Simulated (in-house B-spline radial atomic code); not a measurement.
Settings and results of a run for U88+. Method: scalar-relativistic (X2C) LDA PW92, spin-polarised, spherical fractional occupations, Fermi nucleus of rms radius 5.8571 fm. Calculated with a B-spline radial code for spherical atoms.

Command:
```bash
python run_scf.py task.json out
```
Settings (nuclear radius in fm, mass in u):
```
Z                92
configuration    [He] 2s2
hamiltonian      x2c
method           lda,pw
spin_polarised   True
nucleus          fermi
rms_radius       5.8571
atomic_mass      238.05079
speed_of_light   137.035999084
```

Output (hartree, bohr):
```
 radial grid: 49 intervals, B-splines of order 8, outer radius 0.451 bohr

 iter        energy (Eh)    residual
    1      -12013.231348    1.05e+01
    2      -12020.789772    1.28e-01
    3      -12020.790778    6.32e-02
    4      -12020.791023    3.12e-02
    5      -12020.791101    4.15e-04
    6      -12020.791101    1.43e-07

 total energy                    -12020.79110
 kinetic                           16652.9777
 electron-nucleus                 -28871.1382
 Hartree                             289.1165
 exchange-correlation                -91.7471

 orbital      occ     eigenvalue          <r>       <r^2>       <1/r>       r_max
 1s up      1.000     -4696.1728    0.0126766 0.000232019     141.864    0.007047
 1s down    1.000     -4696.1728    0.0126766 0.000232019     141.864    0.007047
 2s up      1.000     -1184.8714     0.054269  0.00355041     35.4526     0.04699
 2s down    1.000     -1184.8714     0.054269  0.00355041     35.4526     0.04699
```

Time taken, with all properties: 0.09 s on 1 thread of Arm Neoverse N1, on a shared host.

One-electron X2C: radii and densities carry no picture-change correction, so inner-shell <1/r> comes out high (for 1s by about 2 % at Z = 33, 5 % at 54, 10 % at 75, 30 % at 118) and <r> low.
